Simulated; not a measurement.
A set of 12 reactions (ligand exchange), with CCSD(T)/CBS values in kJ/mol:

| reaction | ΔE |
| --- | --- |
| `[OH][AlH][NH][SiH3]` + `NB(N)O` → `NB(N)O[SiH3]` + `[NH2][AlH][OH]` | -42.6 |
| `F[CH](F)[GeH2][SiH3]` + `CSBO` → `CSBO[SiH3]` + `F[CH](F)[GeH3]` | -68.2 |
| `[SiH3]CC=S` + `SC1CO1` → `[SiH3]SC1CO1` + `CC=S` | -57.8 |
| `[SiH3][BH][GaH2]` + `[OH][Mg][Cl]` → `[SiH3][O][Mg][Cl]` + `[BH2][GaH2]` | -125.7 |
| `[GaH2][CH2][GeH3]` + CH₃SH → `C[S][GaH2]` + `[CH3][GeH3]` | -100.6 |
| `C=C=C[SiH2][SiH3]` + `[OH][Ga]([OH])[F]` → `[OH][Ga]([F])[O][SiH3]` + `C=C=C[SiH3]` | -96.5 |
| `FB[SiH2]Cl` + CH₃NH₂ → `CNBF` + `[SiH3]Cl` | -173.4 |
| `O=C=C([SiH3])[SiH3]` + `[OH][In]([F])[SH]` → `[F][In]([SH])[O][SiH3]` + `O=C=C[SiH3]` | -61.9 |
| `FC[SiH2][SiH3]` + `C[SiH](O)O` → `C[SiH](O)O[SiH3]` + `FC[SiH3]` | -102.5 |
| `F[SiH](F)[AlH2]` + `OB1CC1` → `[AlH2][O]B1CC1` + `F[SiH2]F` | -163.9 |
| `O[SiH2][SiH2]P` + `OBF` → `O[SiH2]OBF` + `[SiH3]P` | -109.8 |
| `[OH][GeH2][O][SiH3]` + `N[SiH](O)Cl` → `[OH][GeH2][NH][SiH](O)Cl` + `O[SiH3]` | 20.9 |

Computed with an electronic-structure code on PBE0-D4/def2-TZVP structures; ΔE is electronic, products minus reactants. CCSD(T)/CBS adds triple-zeta CCSD(T) − MP2 to the extrapolated MP2 energy (def2 sets, frozen cores). This one scheme is used for every species. DFT in def2-TZVPP. def2 core potentials past Kr. For Ga, Ge, In, Mg outer-core shells are correlated without core-valence functions, which leaves a few kJ/mol of doubt a bond. Scalar relativity is left out up to krypton. Each species was taken in one conformer, which may not be the lowest.

Q: Give the mean, mean absolute and largest difference (level minus CCSD(T)/CBS, kJ/mol) for: r2SCAN-D4, PBE0-D4, ωB97X-V, ωB97M-V, PBE, r2SCAN, PBE0, SCS-MP2/def2-TZVPP, CCSD/def2-TZVPP, CCSD(T)/def2-TZVPP, MP2/def2-QZVPP, SCS-MP2/def2-QZVPP, HF/CBS(def2), CCSD/CBS(def2). (Best estimate.)

A: The calculation gave: 
```
             level   mean  mean absolute  largest
         r2SCAN-D4    2.7            4.5     -9.0
           PBE0-D4    9.7           10.9     19.6
           ωB97X-V    1.8            2.1      7.1
           ωB97M-V   -0.7            1.5     -4.4
               PBE   14.3           15.6     27.7
            r2SCAN    2.6            4.5     -9.2
              PBE0    9.3           10.3     19.6
SCS-MP2/def2-TZVPP   -6.0            7.2    -13.4
   CCSD/def2-TZVPP   -1.7            3.0     -5.6
CCSD(T)/def2-TZVPP    0.1            1.0      2.4
    MP2/def2-QZVPP   -4.3            4.8    -11.9
SCS-MP2/def2-QZVPP   -6.5            7.4    -13.3
      HF/CBS(def2)  -16.8           20.5    -34.5
    CCSD/CBS(def2)   -1.9            2.5     -4.5
```

The largest T1 diagnostic in the set is 0.016, for `[OH][In]([F])[SH]` (customary mark 0.02).

CCSD(T)/CBS is a level of theory with its own doubt, and the functionals carry their triple-zeta basis error, so these figures describe this set and don't rank the functionals.

Wall times of runs on species here (4 to 13 atoms): PBE0-D4/def2-TZVPP single point (48 runs), 0.35 to 7.5 s each on 2 to 4 threads, plus one NVIDIA H100 GPU for 2 of the runs; wB97X-V/def2-TZVPP single point (48 runs), 0.9 to 17 s each on 2 to 4 threads, plus one NVIDIA H100 GPU for 2 of the runs; wB97M-V/def2-TZVPP single point (48 runs), 1.1 to 23 s each on 2 to 4 threads, plus one NVIDIA H100 GPU for 2 of the runs; CCSD(T)/def2-QZVPP single point (10 runs), 4.5 to 80 s each on 2 to 4 threads, plus one NVIDIA H100 GPU for 5 of the runs; PBE0-D4/def2-TZVP relaxation (48 runs), 2.6 s to 4.6 min each on 2 to 4 threads, plus one NVIDIA H100 GPU for 3 of the runs; PBE0-D4/def2-TZVP vibrational analysis (36 runs), 4.1 s to 4.4 min each on 2 to 4 threads. They ran on various AMD EPYC, Arm Neoverse and Intel Xeon processors (where recorded). Some hosts and some GPUs were shared with other jobs. The program was a development build.
